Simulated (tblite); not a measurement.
Parent: `[OH:1][Si@H:2]1[CH2:3][NH:4][SiH2:5][NH:6]1` with H–O1–Si2–C3 -59°, O1–Si2–C3–N4 122°, Si2–C3–N4–Si5 7°, C3–N4–Si5–N6 -12°, N4–Si5–N6–Si2 12°, CH8N2OSi2.

Computed geometry: GFN2-xTB, gas phase. One conformer each, not checked by frequencies here.

```json
{"coordinate of the parent": "O1–Si2", "value": "1.628 Å"}
{"coordinate of the parent": "Si2–C3", "value": "1.908 Å"}
{"coordinate of the parent": "C3–N4", "value": "1.449 Å"}
{"coordinate of the parent": "N4–Si5", "value": "1.706 Å"}
{"coordinate of the parent": "Si5–N6", "value": "1.735 Å"}
{"coordinate of the parent": "Si2–N6", "value": "1.721 Å"}
{"coordinate of the parent": "O1–Si2–C3", "value": "115.9°"}
{"coordinate of the parent": "O1–Si2–N6", "value": "114.1°"}
{"coordinate of the parent": "C3–Si2–N6", "value": "96.4°"}
{"coordinate of the parent": "Si2–C3–N4", "value": "108.1°"}
{"coordinate of the parent": "C3–N4–Si5", "value": "120.7°"}
{"coordinate of the parent": "N4–Si5–N6", "value": "96.7°"}
{"coordinate of the parent": "Si2–N6–Si5", "value": "116.6°"}
```

**Question.** How does the shared frame change in `[CH3:1][Si@@H:2]1[NH:3][CH2:4][Si@H:5]([OH:6])[NH:7]1` with C4–Si5–O6–H -59°, C1–Si2–N3–C4 -144°, Si2–N3–C4–Si5 20°, N3–C4–Si5–O6 117°, C4–Si5–N7–Si2 -13°, C2H10N2OSi2? Atoms pair as O1 = O6, Si2 = Si5, C3 = C4, N4 = N3, Si5 = Si2, N6 = N7 (parent first).

**Answer.** 
| parent | relative | value in the relative | change |
| --- | --- | --- | --- |
| O1–Si2 | O6–Si5 | 1.627 Å | -0.001 |
| Si2–C3 | Si5–C4 | 1.908 Å | 0.000 |
| C3–N4 | C4–N3 | 1.451 Å | +0.002 |
| N4–Si5 | N3–Si2 | 1.712 Å | +0.006 |
| Si5–N6 | Si2–N7 | 1.737 Å | +0.002 |
| Si2–N6 | Si5–N7 | 1.721 Å | 0.000 |
| O1–Si2–C3 | O6–Si5–C4 | 116.3° | +0.4 |
| O1–Si2–N6 | O6–Si5–N7 | 113.8° | -0.3 |
| C3–Si2–N6 | C4–Si5–N7 | 96.3° | -0.1 |
| Si2–C3–N4 | Si5–C4–N3 | 107.9° | -0.2 |
| C3–N4–Si5 | C4–N3–Si2 | 118.0° | -2.7 |
| N4–Si5–N6 | N3–Si2–N7 | 96.2° | -0.5 |
| Si2–N6–Si5 | Si5–N7–Si2 | 115.0° | -1.6 |

Of the parent's bonds, N4–Si5 changes most (+0.006 Å). Bonds of the relative outside the shared frame: C1–Si2 1.890 Å. Point group C1 → C1.

**Question.** How does the shared frame change in `[O:1]=[CH:2][NH:3][Si@@H:4]1[NH:5][CH2:6][Si@@H:7]([OH:8])[NH:9]1` with O1–C2–N3–Si4 1°, C2–N3–Si4–N5 -70°, C6–Si7–O8–H 53°, N3–Si4–N5–C6 -140°, Si4–N5–C6–Si7 27°, N5–C6–Si7–O8 -136°, C6–Si7–N9–Si4 -1°, C2H9N3O2Si2? Atoms pair as O1 = O8, Si2 = Si7, C3 = C6, N4 = N5, Si5 = Si4, N6 = N9 (parent first).

**Answer.** 
| parent | relative | value in the relative | change |
| --- | --- | --- | --- |
| O1–Si2 | O8–Si7 | 1.626 Å | -0.002 |
| Si2–C3 | Si7–C6 | 1.905 Å | -0.003 |
| C3–N4 | C6–N5 | 1.451 Å | +0.002 |
| N4–Si5 | N5–Si4 | 1.702 Å | -0.004 |
| Si5–N6 | Si4–N9 | 1.729 Å | -0.006 |
| Si2–N6 | Si7–N9 | 1.720 Å | -0.001 |
| O1–Si2–C3 | O8–Si7–C6 | 115.0° | -0.9 |
| O1–Si2–N6 | O8–Si7–N9 | 114.7° | +0.6 |
| C3–Si2–N6 | C6–Si7–N9 | 96.7° | +0.3 |
| Si2–C3–N4 | Si7–C6–N5 | 107.1° | -1.0 |
| C3–N4–Si5 | C6–N5–Si4 | 117.1° | -3.6 |
| N4–Si5–N6 | N5–Si4–N9 | 97.7° | +1.0 |
| Si2–N6–Si5 | Si7–N9–Si4 | 115.0° | -1.6 |

Of the parent's bonds, Si5–N6 changes most (-0.006 Å). Bonds of the relative outside the shared frame: O1=C2 1.210, C2–N3 1.330, N3–Si4 1.758 Å. Point group C1 → C1.

**Question.** How does the shared frame change in `[O:1]=[CH:2][Si@@H:3]1[NH:4][CH2:5][Si@H:6]([OH:7])[NH:8]1` with O1–C2–Si3–N4 -129°, C5–Si6–O7–H -59°, C2–Si3–N4–C5 -142°, Si3–N4–C5–Si6 21°, N4–C5–Si6–O7 116°, C5–Si6–N8–Si3 -14°, C2H8N2O2Si2? Atoms pair as O1 = O7, Si2 = Si6, C3 = C5, N4 = N4, Si5 = Si3, N6 = N8 (parent first).

**Answer.** 
```tsv
parent	relative	value in the relative	change
O1–Si2	O7–Si6	1.623 Å	-0.005
Si2–C3	Si6–C5	1.908 Å	0.000
C3–N4	C5–N4	1.454 Å	+0.005
N4–Si5	N4–Si3	1.711 Å	+0.005
Si5–N6	Si3–N8	1.731 Å	-0.004
Si2–N6	Si6–N8	1.728 Å	+0.007
O1–Si2–C3	O7–Si6–C5	116.2°	+0.3
O1–Si2–N6	O7–Si6–N8	113.4°	-0.7
C3–Si2–N6	C5–Si6–N8	96.2°	-0.2
Si2–C3–N4	Si6–C5–N4	108.0°	-0.1
C3–N4–Si5	C5–N4–Si3	117.6°	-3.1
N4–Si5–N6	N4–Si3–N8	96.4°	-0.3
Si2–N6–Si5	Si6–N8–Si3	114.8°	-1.8
```

Of the parent's bonds, Si2–N6 changes most (+0.007 Å). Bonds of the relative outside the shared frame: O1=C2 1.205, C2–Si3 1.912 Å. Point group C1 → C1.

**Question.** How does the shared frame change in `[CH3:1][C:2](=[O:3])[NH:4][Si@@H:5]1[NH:6][CH2:7][Si@H:8]([OH:9])[NH:10]1` with C1–C2–N4–Si5 -177°, C2–N4–Si5–N6 -72°, C7–Si8–O9–H -60°, N4–Si5–N6–C7 -140°, Si5–N6–C7–Si8 17°, N6–C7–Si8–O9 123°, C7–Si8–N10–Si5 -21°, C3H11N3O2Si2? Atoms pair as O1 = O9, Si2 = Si8, C3 = C7, N4 = N6, Si5 = Si5, N6 = N10 (parent first).

**Answer.** 
| parent | relative | value in the relative | change |
| --- | --- | --- | --- |
| O1–Si2 | O9–Si8 | 1.626 Å | -0.002 |
| Si2–C3 | Si8–C7 | 1.906 Å | -0.002 |
| C3–N4 | C7–N6 | 1.451 Å | +0.002 |
| N4–Si5 | N6–Si5 | 1.701 Å | -0.005 |
| Si5–N6 | Si5–N10 | 1.736 Å | +0.001 |
| Si2–N6 | Si8–N10 | 1.719 Å | -0.002 |
| O1–Si2–C3 | O9–Si8–C7 | 116.2° | +0.3 |
| O1–Si2–N6 | O9–Si8–N10 | 113.2° | -0.9 |
| C3–Si2–N6 | C7–Si8–N10 | 96.9° | +0.5 |
| Si2–C3–N4 | Si8–C7–N6 | 107.6° | -0.5 |
| C3–N4–Si5 | C7–N6–Si5 | 117.3° | -3.4 |
| N4–Si5–N6 | N6–Si5–N10 | 96.9° | +0.2 |
| Si2–N6–Si5 | Si8–N10–Si5 | 112.2° | -4.4 |

Of the parent's bonds, N4–Si5 changes most (-0.005 Å). Bonds of the relative outside the shared frame: C1–C2 1.508, C2=O3 1.218, C2–N4 1.338, N4–Si5 1.753 Å. Point group C1 → C1.

Cost: 5 timed runs behind this (GFN2-xTB geometry optimisation; inputs of 14 to 21 atoms) needed 0.64 to 3.3 s of wall time each (median 1.3 s), on one thread of Arm Neoverse N1 or Arm Neoverse V1. The hosts were shared, so the times are rough.
